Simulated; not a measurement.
Effect of the nuclear size on neutral dubnium, [Rn] 5f14 6d3 7s2. All-electron calculation, Dirac Kohn-Sham, BLYP, spin-unpolarised, spherical densities, finite nucleus; open shells are shared between the two j in proportion to 2j + 1; Fermi nuclear charge, rms radius 5.96 fm. Program: a radial shooting solver on a logarithmic mesh with Libxc functionals. The rms radius is varied about that value; shifts are against it.

rms radius (fm)	total energy shift (eV)	density at nucleus (e/bohr^3)	1s1/2 shift (meV)	2s1/2 shift (meV)	6s1/2 shift (meV)	6p1/2 shift (meV)	7s1/2 shift (meV)	6d5/2 shift (meV)	7p1/2 (empty) shift (meV)
5.1494	-338	2.106e+07	-124000	-24300	-95.9	-5.94	-7.69	3.66	0.861
5.5129	-188	1.997e+07	-69100	-13500	-53.2	-3.31	-4.27	2.03	0.478
5.9599	0	1.879e+07	0.000	0.000	0.000	0.000	0.000	0.000	0.000
6.2698	132	1.805e+07	48600	9500	37.4	2.34	3.00	-1.43	-0.335
7.2711	568	1.607e+07	209000	40800	161	10.2	12.9	-6.15	-1.44

Slopes of the eigenvalues against <r^2> in GHz/fm^2, as finite differences over the two radii next to the reference (eigenvalue slopes, not the field-shift constants of lines): 1s1/2 3190000, 2s1/2 624000, 6s1/2 2460, 6p1/2 153, 7s1/2 197, 6d5/2 -93.9, 7p1/2 (empty) -22.1.

Cost: 5 timed runs behind this took 0.19 to 0.22 s of wall time each (median 0.21 s), on one thread (processor not recorded).
